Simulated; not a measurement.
Species: Es2+. Configuration: [Rn] 5f10 6f1 (not the ground configuration). Method: scalar-relativistic Kohn-Sham, PBE, spin-polarised, spherical densities, point nucleus; open shells are filled with parallel spins first (spin-orbit coupling, left out, can overturn this in heavy ions); computed with a radial shooting solver on a logarithmic mesh with Libxc functionals.

Local quantities along the radius. ELF = 1/(1 + alpha^2) is the electron localisation function; alpha = (tau - tau_W)/tau_unif compares the Pauli kinetic energy density with that of the uniform gas (summed over spins). tau is taken from the large components.

r (bohr),ELF,alpha
0.001379,0.999,0.02401
0.001632,0.999,0.02736
0.00193,0.999,0.03168
0.002265,0.999,0.03709
0.00268,0.998,0.04472
0.00317,0.997,0.05528
0.00375,0.995,0.07033
0.004436,0.992,0.09243
0.005247,0.984,0.1259
0.006158,0.970,0.1752
0.007284,0.938,0.2574
0.008616,0.868,0.3903
0.01019,0.735,0.6003
0.01206,0.553,0.8996
0.01426,0.399,1.228
0.01674,0.336,1.406
0.0198,0.369,1.309
0.02342,0.489,1.021
0.02771,0.637,0.7554
0.03278,0.731,0.6073
0.03846,0.744,0.5864
0.0455,0.666,0.7083
0.05382,0.496,1.008
0.06367,0.361,1.332
0.07531,0.386,1.260
0.08909,0.551,0.9026
0.1046,0.682,0.6832
0.1237,0.682,0.6835
0.1463,0.510,0.9810
0.1731,0.327,1.435
0.2047,0.397,1.232
0.2422,0.621,0.7810
0.2842,0.713,0.6338
0.3362,0.636,0.7561
0.3977,0.400,1.224
0.4704,0.301,1.522
0.5565,0.492,1.016
0.6531,0.635,0.7575
0.7725,0.593,0.8281
0.9139,0.481,1.039
1.081,0.440,1.129
1.279,0.494,1.012
1.513,0.548,0.9084
1.775,0.519,0.9624
2.1,0.373,1.298
2.484,0.146,2.416
2.939,0.020,6.992
3.476,0.005,14.75
4.112,0.010,10.04
4.826,0.020,7.042
5.708,0.025,6.186
6.753,0.021,6.787
7.988,0.012,9.214
9.449,0.004,15.49
11.18,0.001,33.81
13.12,0.000,96.36
15.52,0.000,418.2

On this mesh the ELF has minima near r = 0.017, 0.064, 0.17, 0.47, 1.1 bohr, which separate the shells, and maxima near 0.038 (0.74), 0.10 (0.68), 0.28 (0.71), 0.65 (0.64), 1.5 (0.55).

Run time: the calculation behind this took 0.69 s of wall time on one thread of Intel Xeon Platinum 8259CL. The host was shared with other jobs, which can slow a run.
